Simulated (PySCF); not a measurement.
A species of formula C10H12 has this rotational fingerprint, computed with PBE0-D3(BJ)/def2-SVP geometry optimisation, gas phase in PySCF:

```
Rotational constants : A = 1614, B = 1350, C = 786.5 MHz
Dipole components    : |μa| = 0.23 D, |μb| = 0.30 D, |μc| = 0.01 D
Inertial defect      : -44.89 u·Å²
κ                    : 0.36
```

Task: Which candidate fits, each taken in the one conformer that was computed?
A. `[CH:1]#[C:2]/[CH:3]=[CH:4]/[C@:5]12[CH2:6][CH2:7][C@H:8]([CH2:9]1)[CH2:10]2` with C3–C4–C5–C6 -119°
B. `[CH2:1]=[CH:2][c:3]1[cH:4][cH:5][cH:6][cH:7][c:8]1[CH2:9][CH3:10]` with C1–C2–C3–C4 -27°, C7–C8–C9–C10 102°
C. `[cH:1]1[cH:2][cH:3][c:4]([CH:5]2[CH2:6][CH2:7][CH2:8]2)[cH:9][cH:10]1` with C3–C4–C5–C6 -55°, C4–C5–C6–C7 144°, C5–C6–C7–C8 -20°, C6–C7–C8–C5 20°, C4–C5–C8–C7 -144°

Result: B. It is C=Cc1ccccc1CC, an asymmetric top, point group C1. The candidates at the same level (rigid rotor, commonest isotopes):

| SMILES | A (MHz) | B (MHz) | C (MHz) | μa (D) | μb (D) | μc (D) | Δ (u·Å²) | point group | rotor |
| --- | --- | --- | --- | --- | --- | --- | --- | --- | --- |
| c1ccc(C2CCC2)cc1 | 3644 | 787.8 | 720.3 | 0.31 | 0.03 | 0.00 | -78.50 | – | near-prolate asymmetric top |
| C=Cc1ccccc1CC | 1614 | 1350 | 786.5 | 0.23 | 0.30 | 0.01 | -44.89 | C1 | asymmetric top |
| C#C/C=C/[C@]12CC[C@H](C1)C2 | 4188 | 653.9 | 635.1 | 1.18 | 0.03 | 0.12 | -97.74 | C1 | near-prolate asymmetric top |

`C#C/C=C/[C@]12CC[C@H](C1)C2` has A 160 % too high; `c1ccc(C2CCC2)cc1` has A 126 % too high. No structure here is proved a minimum.

Cost: 3 timed runs behind this (PBE0-D3(BJ)/def2-SVP geometry optimisation; inputs of 22 atoms) needed 2.5 to 12 min of wall time each, on one thread of Intel Xeon Platinum 8375C (where recorded). Some hosts were shared with other jobs.
